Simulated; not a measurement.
Reactions of CH9NO2Si2 (`C[Si](N)(O)O[SiH3]`).

Calculated with an electronic-structure code (gas phase, PBE0-D4/def2-TZVP geometries, no zero-point term in ΔE). CBS: MP2 limit from def2 TZ/QZ plus the TZ coupled-cluster correction, frozen cores. This one scheme is used for every species. DFT in def2-TZVPP. Elements past krypton have def2 core potentials. For Ge, In outer-core shells are correlated without core-valence functions, which leaves a few kJ/mol of doubt a bond. Scalar relativity is left out up to krypton. One conformer a species, not always the lowest.

```tsv
reaction	MP2/CBS(def2) (kJ/mol)	ωB97M-V (kJ/mol)	CCSD(T)/CBS(def2) (kJ/mol)
`C[Si](N)(O)O[SiH3]` + `[CH3][In]([Cl])[Cl]` → `[SiH3][In]([Cl])[Cl]` + `CO[Si](C)(N)O`	168	151	157
`C[Si](N)(O)O[SiH3]` + `[BH2][GeH2][OH]` → `B[Si](C)(N)O` + `[OH][GeH2][O][SiH3]`	101	101	101
`C[Si](N)(O)O[SiH3]` + `C[Si](C)(C)N` → `C[SiH](O)O[SiH3]` + `C[Si](C)(C)NN`	266	251	257
`C[Si](N)(O)O[SiH3]` + `[CH3][AlH][SiH3]` → `C[Si](N)(O)[SiH3]` + `[CH3][AlH][O][SiH3]`	-20	-15	-15
`C[Si](N)(O)O[SiH3]` + `C[O][Zn][O][SiH3]` → `[SiH3][O][Zn][O][SiH3]` + `CO[Si](C)(N)O`	-11	-10	-11
`C[Si](N)(O)O[SiH3]` + `F[SiH](F)Cl` → `C[Si](N)(O)Cl` + `F[SiH](F)O[SiH3]`	-19	-17	-18
`C[Si](N)(O)O[SiH3]` + H–F → `C[Si](N)(O)F` + silanol	-23	-30	-24
`C[Si](N)(O)O[SiH3]` + `CB(C)C` → `CB(C)[SiH3]` + `CO[Si](C)(N)O`	245	231	232
```

Largest T1 diagnostic: 0.016, for `C[O][Zn][O][SiH3]`.

Wall times of runs on species here: PBE0-D4/def2-TZVP vibrational analysis (17 runs), 1.2 s to 3.6 min each. They ran on 2 to 8 threads of various AMD EPYC, Arm Neoverse and Intel Xeon processors (where recorded), plus one NVIDIA H100 GPU for 2 of the runs. Some shared hosts and GPUs; development build.
